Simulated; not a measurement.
VC6⁺, relaxed as a singlet with RKS PBE-D4/def2-SVP, starting from the GFN1-xTB geometry. Force threshold 0.02 eV/Å.

The structure comes from a short search, and lower isomers may exist.

Start:

```xyz
7

V     0.873   -1.464    1.226
C    -1.069    1.105   -0.429
C    -0.727   -0.387    1.481
C     1.419   -0.774   -0.509
C    -0.149    0.939   -1.283
C     0.896    0.097   -1.234
C    -1.241    0.483    0.748
```

(1) Estimate the energy that the relaxation releases and the steps that it takes.

(2) Does the start keep its bonding and symmetry?

(3) Predict the relaxed structure.

Results:

(1) 0.81 eV, in 7 steps; 6 s on 4 threads of Arm Neoverse V2 on a shared host. No frequencies were taken in this run, so the end may be a saddle point.

(2) By distances, no bond broke or formed. The bond that changes most is V1–C3, from 1.95 to 1.79 Å (atoms count from 1). The end is the same structure that another start reached, the lowest one found. Point group C2v at the start, C2v at the end, both within 0.05 Å.

(3) 
Cartesian coordinates in Å:
```
V 0.898 -1.507 1.262
C -1.095 1.117 -0.416
C -0.535 -0.434 1.323
C 1.244 -0.755 -0.328
C -0.133 0.943 -1.309
C 0.871 0.127 -1.250
C -1.250 0.510 0.717
```
Bond lengths: 5 × C–C 1.29 to 1.33 Å; 2 × C–V 1.79 Å.
